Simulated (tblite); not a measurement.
Parent: `[CH3:1][Si@@H:2]1[CH2:3][Si@H:4]([CH2:5][SiH3:6])[C@H:7]1[F:8]` with C3–Si4–C5–Si6 -166°, C4H13FSi3.

Computed geometry: GFN2-xTB, gas phase. One conformer each, not checked by frequencies here.

```
coordinate of the parent    value
                  C1–Si2  1.897 Å
                  Si2–C3  1.922 Å
                  C3–Si4  1.924 Å
                  Si4–C5  1.896 Å
                  C5–Si6  1.901 Å
                  Si4–C7  1.938 Å
                   C7–F8  1.399 Å
                  Si2–C7  1.939 Å
               C1–Si2–C3   113.5°
               C1–Si2–C7   113.3°
               C3–Si2–C7    87.1°
              Si2–C3–Si4    93.4°
               C3–Si4–C5   114.6°
               C3–Si4–C7    87.1°
               C5–Si4–C7   112.8°
              Si4–C5–Si6   114.8°
               Si4–C7–F8   113.2°
              Si2–C7–Si4    92.4°
               Si2–C7–F8   113.3°
```

Question: How does the shared frame change in `[CH3:1][CH2:2][Si@@H:3]1[CH2:4][Si@H:5]([CH3:6])[C@@H:7]1[F:8]` with C1–C2–Si3–C4 46°, C2–Si3–C4–Si5 -108°, Si3–C4–Si5–C6 107°, C4–Si5–C7–F8 128°, C2–Si3–C7–Si5 110°, C5H13FSi2? Atoms pair as C1 = C6, Si2 = Si5, C3 = C4, Si4 = Si3, C5 = C2, C7 = C7, F8 = F8 (parent first).

Answer: 
```json
{"parent": "C1–Si2", "relative": "C6–Si5", "value in the relative": "1.893 Å", "change": "-0.004"}
{"parent": "Si2–C3", "relative": "Si5–C4", "value in the relative": "1.923 Å", "change": "+0.001"}
{"parent": "C3–Si4", "relative": "C4–Si3", "value in the relative": "1.922 Å", "change": "-0.002"}
{"parent": "Si4–C5", "relative": "Si3–C2", "value in the relative": "1.901 Å", "change": "+0.005"}
{"parent": "Si4–C7", "relative": "Si3–C7", "value in the relative": "1.941 Å", "change": "+0.003"}
{"parent": "C7–F8", "relative": "C7–F8", "value in the relative": "1.397 Å", "change": "-0.002"}
{"parent": "Si2–C7", "relative": "Si5–C7", "value in the relative": "1.941 Å", "change": "+0.002"}
{"parent": "C1–Si2–C3", "relative": "C6–Si5–C4", "value in the relative": "115.2°", "change": "+1.7"}
{"parent": "C1–Si2–C7", "relative": "C6–Si5–C7", "value in the relative": "113.1°", "change": "-0.2"}
{"parent": "C3–Si2–C7", "relative": "C4–Si5–C7", "value in the relative": "86.5°", "change": "-0.6"}
{"parent": "Si2–C3–Si4", "relative": "Si5–C4–Si3", "value in the relative": "93.7°", "change": "+0.3"}
{"parent": "C3–Si4–C5", "relative": "C4–Si3–C2", "value in the relative": "116.0°", "change": "+1.4"}
{"parent": "C3–Si4–C7", "relative": "C4–Si3–C7", "value in the relative": "86.5°", "change": "-0.6"}
{"parent": "C5–Si4–C7", "relative": "C2–Si3–C7", "value in the relative": "114.1°", "change": "+1.3"}
{"parent": "Si4–C7–F8", "relative": "Si3–C7–F8", "value in the relative": "116.2°", "change": "+3.0"}
{"parent": "Si2–C7–Si4", "relative": "Si5–C7–Si3", "value in the relative": "92.5°", "change": "+0.1"}
{"parent": "Si2–C7–F8", "relative": "Si5–C7–F8", "value in the relative": "115.8°", "change": "+2.5"}
```

Of the parent's bonds, C1–Si2 and Si4–C5 change most and about equally (-0.004 to +0.005 Å). Bonds of the relative outside the shared frame: C1–C2 1.525 Å. Point group C1 → C1.

Question: How does the shared frame change in `[CH3:1][Si@@H:2]1[CH2:3][Si@@H:4]([C:5](=[O:6])[SiH3:7])[C@@H:8]1[F:9]` with C3–Si4–C5–O6 38°, C4H11FOSi3? Atoms pair as C1 = C1, Si2 = Si2, C3 = C3, Si4 = Si4, C5 = C5, Si6 = Si7, C7 = C8, F8 = F9 (parent first).

Answer: 
```
    parent    relative  value in the relative  change
    C1–Si2      C1–Si2                1.893 Å  -0.004
    Si2–C3      Si2–C3                1.926 Å  +0.004
    C3–Si4      C3–Si4                1.916 Å  -0.008
    Si4–C5      Si4–C5                1.930 Å  +0.034
    C5–Si6      C5–Si7                1.928 Å  +0.027
    Si4–C7      Si4–C8                1.937 Å  -0.001
     C7–F8       C8–F9                1.396 Å  -0.003
    Si2–C7      Si2–C8                1.946 Å  +0.007
 C1–Si2–C3   C1–Si2–C3                 114.0°    +0.5
 C1–Si2–C7   C1–Si2–C8                 112.0°    -1.3
 C3–Si2–C7   C3–Si2–C8                  87.0°    -0.1
Si2–C3–Si4  Si2–C3–Si4                  93.4°     0.0
 C3–Si4–C5   C3–Si4–C5                 111.6°    -3.0
 C3–Si4–C7   C3–Si4–C8                  87.5°    +0.4
 C5–Si4–C7   C5–Si4–C8                 108.7°    -4.1
Si4–C5–Si6  Si4–C5–Si7                 124.0°    +9.2
 Si4–C7–F8   Si4–C8–F9                 114.4°    +1.2
Si2–C7–Si4  Si2–C8–Si4                  92.1°    -0.3
 Si2–C7–F8   Si2–C8–F9                 114.9°    +1.6
```

Of the parent's bonds, Si4–C5 changes most (+0.034 Å). Bonds of the relative outside the shared frame: C5=O6 1.219 Å. Point group C1 → C1.

Question: How does the shared frame change in `[CH3:1][Si@@H:2]1[CH2:3][Si@@H:4]([CH2:5][CH2:6][SiH3:7])[C@H:8]1[F:9]` with C3–Si4–C5–C6 167°, Si4–C5–C6–Si7 -179°, C1–Si2–C3–Si4 -122°, Si2–C3–Si4–C5 -107°, C3–Si4–C8–F9 -125°, C1–Si2–C8–Si4 123°, C5H15FSi3? Atoms pair as C1 = C1, Si2 = Si2, C3 = C3, Si4 = Si4, C5 = C5, C7 = C8, F8 = F9 (parent first).

Answer: 
```tsv
parent	relative	value in the relative	change
C1–Si2	C1–Si2	1.895 Å	-0.002
Si2–C3	Si2–C3	1.921 Å	-0.001
C3–Si4	C3–Si4	1.921 Å	-0.003
Si4–C5	Si4–C5	1.896 Å	0.000
Si4–C7	Si4–C8	1.940 Å	+0.002
C7–F8	C8–F9	1.398 Å	-0.001
Si2–C7	Si2–C8	1.940 Å	+0.001
C1–Si2–C3	C1–Si2–C3	115.4°	+1.9
C1–Si2–C7	C1–Si2–C8	114.2°	+0.9
C3–Si2–C7	C3–Si2–C8	86.8°	-0.3
Si2–C3–Si4	Si2–C3–Si4	93.5°	+0.1
C3–Si4–C5	C3–Si4–C5	115.2°	+0.6
C3–Si4–C7	C3–Si4–C8	86.8°	-0.3
C5–Si4–C7	C5–Si4–C8	112.5°	-0.3
Si4–C7–F8	Si4–C8–F9	115.3°	+2.1
Si2–C7–Si4	Si2–C8–Si4	92.3°	-0.1
Si2–C7–F8	Si2–C8–F9	114.8°	+1.5
```

No shared bond changes by more than 0.004 Å. Bonds of the relative outside the shared frame: C5–C6 1.530, C6–Si7 1.900 Å. Point group C1 → C1.

Cost: 4 timed runs behind this (GFN2-xTB geometry optimisation; inputs of 20 to 24 atoms) needed 2.1 to 3.7 s of wall time each, on one thread of Arm Neoverse N1. The hosts were shared with other jobs, which can slow a run.
